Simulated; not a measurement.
`CCC(C)(CC(C)(C)C(=O)OC)C(=O)OC` with charge +1. The state is a doublet with charge 1. Geometry PBE-D4/def2-SVP, that of the neutral singlet.

Cartesian coordinates in Å:
```
C 0.2088 2.5169 -1.9751
C 1.2575 2.1311 -0.9325
C 0.8941 0.9962 0.0898
C 2.1486 0.7475 0.9424
C 0.4064 -0.2417 -0.7069
C 0.1547 -1.6062 0.0128
C 1.4498 -2.3717 0.3333
C -0.7111 -1.4543 1.2815
C -0.6228 -2.4580 -1.0108
O -0.1972 -3.4434 -1.5849
O -1.8719 -1.9677 -1.2242
C -2.6581 -2.6835 -2.1814
C -0.2724 1.5461 0.9200
O -1.4278 1.6213 0.5383
O 0.1255 2.0128 2.1317
C -0.9100 2.5973 2.9304
H -0.7514 2.8069 -1.5055
H -0.0033 1.6883 -2.6797
H 0.5710 3.3743 -2.5775
H 1.5404 3.0278 -0.3388
H 2.1899 1.8028 -1.4428
H 2.5422 1.7017 1.3424
H 1.9504 0.0909 1.8091
H 2.9400 0.2797 0.3235
H 1.1363 -0.4252 -1.5252
H -0.5466 0.0549 -1.1846
H 2.0996 -2.4502 -0.5598
H 1.2144 -3.4055 0.6537
H 2.0198 -1.8831 1.1428
H -0.9377 -2.4494 1.7158
H -0.1709 -0.8741 2.0565
H -1.6637 -0.9401 1.0614
H -2.1797 -2.6632 -3.1822
H -3.6389 -2.1759 -2.2139
H -2.7793 -3.7443 -1.8813
H -0.4216 2.9494 3.8566
H -1.6935 1.8490 3.1667
H -1.3913 3.4424 2.3982
```

Single mean-field runs in def2-TZVP are fitted with def2-universal-jkfit. At PBE-D4/def2-TZVP, B97M-V/def2-TZVP the gap within one spin of the charge 1 doublet nearly closes, so an electron or hole may be smeared out by delocalisation error.

Q: Estimate the α-spin orbital energies around the gap (eV) with PBE-D4/def2-TZVP, B97M-V/def2-TZVP, PBE0-D4/def2-TZVP.

A: 
```json
{"orbital": "HOMO−5", "PBE-D4/def2-TZVP": "-11.91", "B97M-V/def2-TZVP": "-12.39", "PBE0-D4/def2-TZVP": "-13.44"}
{"orbital": "HOMO−4", "PBE-D4/def2-TZVP": "-11.67", "B97M-V/def2-TZVP": "-12.16", "PBE0-D4/def2-TZVP": "-13.18"}
{"orbital": "HOMO−3", "PBE-D4/def2-TZVP": "-11.54", "B97M-V/def2-TZVP": "-12.01", "PBE0-D4/def2-TZVP": "-13.06"}
{"orbital": "HOMO−2", "PBE-D4/def2-TZVP": "-11.46", "B97M-V/def2-TZVP": "-11.97", "PBE0-D4/def2-TZVP": "-13.03"}
{"orbital": "HOMO−1", "PBE-D4/def2-TZVP": "-11.28", "B97M-V/def2-TZVP": "-11.77", "PBE0-D4/def2-TZVP": "-12.79"}
{"orbital": "HOMO", "PBE-D4/def2-TZVP": "-11.25", "B97M-V/def2-TZVP": "-11.72", "PBE0-D4/def2-TZVP": "-12.68"}
{"orbital": "LUMO", "PBE-D4/def2-TZVP": "-5.68", "B97M-V/def2-TZVP": "-5.43", "PBE0-D4/def2-TZVP": "-4.68"}
{"orbital": "LUMO+1", "PBE-D4/def2-TZVP": "-5.52", "B97M-V/def2-TZVP": "-5.26", "PBE0-D4/def2-TZVP": "-4.45"}
{"orbital": "LUMO+2", "PBE-D4/def2-TZVP": "-3.41", "B97M-V/def2-TZVP": "-3.33", "PBE0-D4/def2-TZVP": "-2.58"}
{"orbital": "LUMO+3", "PBE-D4/def2-TZVP": "-2.96", "B97M-V/def2-TZVP": "-2.80", "PBE0-D4/def2-TZVP": "-2.08"}
{"orbital": "LUMO+4", "PBE-D4/def2-TZVP": "-2.59", "B97M-V/def2-TZVP": "-2.44", "PBE0-D4/def2-TZVP": "-1.72"}
{"orbital": "LUMO+5", "PBE-D4/def2-TZVP": "-2.51", "B97M-V/def2-TZVP": "-2.39", "PBE0-D4/def2-TZVP": "-1.65"}
{"orbital": "β HOMO", "PBE-D4/def2-TZVP": "-10.81", "B97M-V/def2-TZVP": "-11.08", "PBE0-D4/def2-TZVP": "-11.58"}
{"orbital": "β LUMO", "PBE-D4/def2-TZVP": "-10.76", "B97M-V/def2-TZVP": "-11.02", "PBE0-D4/def2-TZVP": "-10.70"}
```

Wall times with 38 atoms in the input: PBE-D4/def2-TZVP single point, 4.6 s; PBE0-D4/def2-TZVP single point, 7.5 s; B97M-V/def2-TZVP single point, 9.6 s. They ran on one NVIDIA H100 GPU, with 2 threads of AMD EPYC 7R13. Launch command: `dft run in.yaml --threads 2 --pin off --events-out ev --progress --plain --max-ram 22528MiB --backend cuda --devices 0, --max-vram 18GiB`. The times give a sense of scale, and aren't a controlled comparison. The hosts and some GPUs were shared, so the times are rough. The program was a development build.
